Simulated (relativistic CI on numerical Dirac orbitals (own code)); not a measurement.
# Energy levels of Mc XCI

Method of calculation: Dirac-Coulomb-Breit CI, KLI orbitals optimised for each configuration, QED by a radiative potential, unscaled Slater integrals (own radial code, finite nucleus).

Configurations in the expansion (outside the closed core [Ne]): 3s²3p⁶3d⁷, 3s²3p⁵3d⁸, 3s²3p⁴3d⁹, 3s3p⁶3d⁸, 3p⁶3d⁹, 3s²3p⁶3d⁶4s, 3s3p⁵3d⁹, 3s²3p⁶3d⁶4p, 3s²3p⁶3d⁶4d, 3s²3p⁴3d⁸4s, 3s²3p⁵3d⁷4s, 3s²3p⁶3d⁶4f, 3s²3p⁶3d⁵4s², 3s²3p⁴3d⁸4p, 3s²3p⁶3d⁵4s4p, 3s²3p⁵3d⁷4p, 3s²3p⁴3d⁸4d, 3s²3p⁶3d⁵4s4d, 3s²3p⁶3d⁶5s, 3s²3p⁶3d⁵4p², 3s²3p⁵3d⁶4s², 3s²3p⁵3d⁷4d, 3s3p⁵3d⁸4s, 3s²3p⁵3d⁷4f, 3s²3p⁶3d⁶5p, 3s²3p⁶3d⁶5d, 3s3p⁶3d⁷4s, 3s²3p⁶3d⁶5f, 3s3p⁵3d⁸4d, 3s3p⁶3d⁷4p, 3s²3p⁵3d⁷5s, 3p⁶3d⁸4s, 3p⁶3d⁸4p, 3p⁶3d⁷4s². Levels of other configurations are missing.

The lowest level is 3s²3p⁶3d⁷ ⁴F9/2, with 50 % of that term; Hund's rules for 3s²3p⁶3d⁷ give ⁴F with J = 9/2, in agreement.

```tsv
No.	Configuration	Term	J	E (10³ cm⁻¹)	%	Landé g	jj configuration (%)
1	3s²3p⁶3d⁷	⁴F	9/2	0.0	50	1.176	3d5/2^3 (100)
2	3s²3p⁶3d⁷	²P	3/2	208.2	49	1.175	3d5/2^3 (100)
3	3s²3p⁶3d⁷	²D	5/2	331.3	54	1.176	3d5/2^3 (100)
4	3s²3p⁶3d⁷	⁴F	7/2	4404.5	79	1.136	3d3/2^3 3d5/2^4 (100)
5	3s²3p⁶3d⁷	⁴F	9/2	4467.5	42	1.097	3d3/2^3 3d5/2^4 (100)
6	3s²3p⁶3d⁷	⁴P	3/2	4564.5	38	1.035	3d3/2^3 3d5/2^4 (100)
7	3s²3p⁶3d⁷	²H	11/2	4570.1	100	1.059	3d3/2^3 3d5/2^4 (100)
8	3s²3p⁶3d⁷	⁴P	5/2	4597.3	50	1.334	3d3/2^3 3d5/2^4 (100)
9	3s²3p⁶3d⁷	²P	1/2	4602.8	52	1.590	3d3/2^3 3d5/2^4 (100)
10	3s²3p⁶3d⁷	²F	7/2	4715.0	66	1.035	3d3/2^3 3d5/2^4 (100)
11	3s²3p⁶3d⁷	²F	5/2	4768.5	55	1.023	3d3/2^3 3d5/2^4 (100)
12	3s²3p⁶3d⁷	²D	3/2	5061.4	88	0.801	3d3/2^3 3d5/2^4 (100)
13	3s²3p⁶3d⁷	⁴F	5/2	8898.4	72	1.051	3d3/2^2 3d5/2^5 (100)
14	3s²3p⁶3d⁷	⁴P	3/2	8974.1	37	1.113	3d3/2^2 3d5/2^5 (100)
15	3s²3p⁶3d⁷	²H	9/2	8989.9	54	0.985	3d3/2^2 3d5/2^5 (100)
16	3s²3p⁶3d⁷	²G	7/2	9029.9	49	1.002	3d3/2^2 3d5/2^5 (100)
17	3s²3p⁶3d⁷	⁴P	1/2	9047.4	52	1.690	3d3/2^2 3d5/2^5 (100)
18	3s²3p⁶3d⁷	²D	5/2	9424.4	61	1.146	3d3/2^2 3d5/2^5 (100)
19	3s²3p⁵3d⁸	⁴G°	11/2	9456.5	83	1.211	3p3/2^3 3d5/2^4 (100)
20	3s²3p⁵3d⁸	²D°	5/2	9636.5	54	1.184	3p3/2^3 3d5/2^4 (100)
21	3s²3p⁵3d⁸	²F°	7/2	9656.4	52	1.209	3p3/2^3 3d5/2^4 (100)
22	3s²3p⁵3d⁸	⁴F°	9/2	9718.2	56	1.193	3p3/2^3 3d5/2^4 (100)
23	3s²3p⁵3d⁸	²P°	1/2	9917.1	58	1.082	3p3/2^3 3d5/2^4 (100)
24	3s²3p⁵3d⁸	²F°	7/2	10107.5	46	1.197	3p3/2^3 3d5/2^4 (100)
25	3s²3p⁵3d⁸	²P°	3/2	10144.5	62	1.248	3p3/2^3 3d5/2^4 (100)
26	3s²3p⁵3d⁸	²D°	5/2	10153.0	58	1.146	3p3/2^3 3d5/2^4 (100)
27	3s²3p⁵3d⁸	²P°	3/2	10294.4	46	1.246	3p3/2^3 3d5/2^4 (100)
28	3s²3p⁶3d⁷	²D	3/2	13491.9	47	0.778	3d3/2 3d5/2^6 (100)
29	3s²3p⁵3d⁸	⁴G°	9/2	13955.9	63	1.138	3p3/2^3 3d3/2^3 3d5/2^5 (100)
30	3s²3p⁵3d⁸	⁴F°	7/2	14038.4	33	1.193	3p3/2^3 3d3/2^3 3d5/2^5 (100)
```

Energies count from the lowest computed level; ° marks odd parity. Filled j subshells are mostly left out of the jj labels.

The mean weight of the leading LS term, summed over parents, in these 30 levels is 57 %, and that of the leading jj configuration (from the same eigenvectors) 100 %, so jj coupling describes them better and the LS labels are nominal.

At this charge energies of transitions that change n are usually good to better than 1 %, and those within a shell (Δn = 0) to a few per cent.

LS names give the leading component of a level, which can be under half, so a name can repeat, a term be missing and a line seem to break the LS rules.

Timing: the run behind this took 9.6 s on one thread (processor not recorded).
